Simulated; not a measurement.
Values are calculated unless marked as measured or tabulated.
No4+, 98 electrons, occupied as [Xe] 4f14 5d10 5f12 6s1 6p6 6f1 (not the ground configuration).

Level of theory: scalar-relativistic Kohn-Sham, MS2 meta-GGA, spin-polarised, spherical densities, finite nucleus; open shells are filled with parallel spins first (spin-orbit coupling, left out, can overturn this in heavy ions); meta-GGA in the generalised Kohn-Sham scheme; Fermi nuclear charge, rms radius 5.9 fm (estimated from 0.836 A^(1/3) + 0.57 fm) (a radial shooting solver on a logarithmic mesh with Libxc functionals).

Energy parts (eV):
total: -994147.01
kinetic: 1228683.75
electron-nucleus: -2566354.14
Hartree: 358948.91
exchange-correlation: -15425.54

Orbitals (lengths in bohr, moments of r in powers of bohr; r(max) is where P^2 peaks; r(90%) holds 90 % of the orbital's charge):
1s up: occ. 1; eigenvalue (eV) -150080.5; <1/r> 149.9; r(90%) 0.0218; r(max) 0.006628; <r> 0.01161
1s down: occ. 1; eigenvalue (eV) -150080.4; <1/r> 149.9; r(90%) 0.0218; r(max) 0.006628; <r> 0.01161
2s up: occ. 1; eigenvalue (eV) -29303.90; <1/r> 35.41; r(90%) 0.0765; r(max) 0.04082; <r> 0.04867
2s down: occ. 1; eigenvalue (eV) -29303.80; <1/r> 35.41; r(90%) 0.0765; r(max) 0.04082; <r> 0.04867
2p up: occ. 3; eigenvalue (eV) -23329.99; <1/r> 27.63; r(90%) 0.0770; r(max) 0.03612; <r> 0.04691
2p down: occ. 3; eigenvalue (eV) -23329.89; <1/r> 27.63; r(90%) 0.0770; r(max) 0.03612; <r> 0.04691
3s up: occ. 1; eigenvalue (eV) -7681.556; <1/r> 12.89; r(90%) 0.185; r(max) 0.1165; <r> 0.1260
3s down: occ. 1; eigenvalue (eV) -7681.240; <1/r> 12.89; r(90%) 0.185; r(max) 0.1165; <r> 0.1260
3p up: occ. 3; eigenvalue (eV) -6059.174; <1/r> 10.75; r(90%) 0.199; r(max) 0.1220; <r> 0.1328
3p down: occ. 3; eigenvalue (eV) -6058.800; <1/r> 10.75; r(90%) 0.199; r(max) 0.1220; <r> 0.1328
3d up: occ. 5; eigenvalue (eV) -4871.659; <1/r> 9.830; r(90%) 0.188; r(max) 0.1005; <r> 0.1216
3d down: occ. 5; eigenvalue (eV) -4871.317; <1/r> 9.830; r(90%) 0.188; r(max) 0.1004; <r> 0.1216
4s up: occ. 1; eigenvalue (eV) -2114.980; <1/r> 5.647; r(90%) 0.386; r(max) 0.2584; <r> 0.2701
4s down: occ. 1; eigenvalue (eV) -2114.815; <1/r> 5.646; r(90%) 0.386; r(max) 0.2584; <r> 0.2701
4p up: occ. 3; eigenvalue (eV) -1586.968; <1/r> 4.817; r(90%) 0.426; r(max) 0.2813; <r> 0.2957
4p down: occ. 3; eigenvalue (eV) -1586.812; <1/r> 4.817; r(90%) 0.426; r(max) 0.2813; <r> 0.2956
4d up: occ. 5; eigenvalue (eV) -1133.123; <1/r> 4.338; r(90%) 0.450; r(max) 0.2838; <r> 0.3055
4d down: occ. 5; eigenvalue (eV) -1132.851; <1/r> 4.339; r(90%) 0.450; r(max) 0.2838; <r> 0.3055
4f up: occ. 7; eigenvalue (eV) -681.1271; <1/r> 3.996; r(90%) 0.451; r(max) 0.2422; <r> 0.2945
4f down: occ. 7; eigenvalue (eV) -680.6521; <1/r> 3.996; r(90%) 0.451; r(max) 0.2422; <r> 0.2945
5s up: occ. 1; eigenvalue (eV) -534.2154; <1/r> 2.618; r(90%) 0.768; r(max) 0.5237; <r> 0.5461
5s down: occ. 1; eigenvalue (eV) -533.1751; <1/r> 2.619; r(90%) 0.768; r(max) 0.5236; <r> 0.5458
5p up: occ. 3; eigenvalue (eV) -364.7578; <1/r> 2.216; r(90%) 0.880; r(max) 0.5883; <r> 0.6204
5p down: occ. 3; eigenvalue (eV) -363.5078; <1/r> 2.218; r(90%) 0.879; r(max) 0.5881; <r> 0.6199
5d up: occ. 5; eigenvalue (eV) -207.7756; <1/r> 1.871; r(90%) 1.03; r(max) 0.6535; <r> 0.7123
5d down: occ. 5; eigenvalue (eV) -206.1734; <1/r> 1.874; r(90%) 1.03; r(max) 0.6526; <r> 0.7113
6s up: occ. 1; eigenvalue (eV) -119.5784; <1/r> 1.141; r(90%) 1.65; r(max) 1.083; <r> 1.168
6s down: occ. 0; eigenvalue (eV) -117.6589; <1/r> 1.137; r(90%) 1.65; r(max) 1.084; <r> 1.171
6p up: occ. 3; eigenvalue (eV) -77.6064; <1/r> 0.9042; r(90%) 2.04; r(max) 1.299; <r> 1.430
6p down: occ. 3; eigenvalue (eV) -76.0349; <1/r> 0.8988; r(90%) 2.05; r(max) 1.303; <r> 1.437
5f up: occ. 7; eigenvalue (eV) -63.8472; <1/r> 1.369; r(90%) 1.48; r(max) 0.7740; <r> 0.9551
5f down: occ. 5; eigenvalue (eV) -61.9140; <1/r> 1.368; r(90%) 1.49; r(max) 0.7724; <r> 0.9571
6f up: occ. 1; eigenvalue (eV) -18.8716; <1/r> 0.3464; r(90%) 5.14; r(max) 3.208; <r> 3.550

The highest occupied level is 6f up at -18.872 eV. The configuration is held as typed, so some empty levels lie below it. Spin moment in Bohr magnetons: 4. Summed over all electrons, <r^2> = 54.95 bohr^2, which gives a Langevin (diamagnetic) susceptibility term of -43.5 x 10^-6 cm^3/mol. The spin density at the nucleus is 4417 e/bohr^3 (1s 14, 2s 6, 3s -13, 4s 23, 5s -16, 6s 4402).

Timing: the calculation behind this took 0.31 s of wall time on one thread of AMD EPYC 7R43. The host was shared, so the time is rough.
